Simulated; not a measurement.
Atom: cadmium atom, Cd (charge 0, singlet).

Parts of the frozen-core correlation energy in def2-SVP (unnamed code hartree). Frozen orbitals: 4; correlated occupied orbitals by spin: 6 and 6; virtual: 21 and 21.

```
term                            value
-------------------------  ----------
reference (HF)             -166.84661
MP2 opposite-spin            -0.17540
MP2 same-spin                -0.10141
CCSD correlation             -0.27056
(T)                          -0.00526
CCSDT minus CCSD(T)           0.00024
CCSDT(Q) minus CCSD(T)       -0.00005
T1 diagnostic                   0.012
largest doubles amplitude       0.089
```
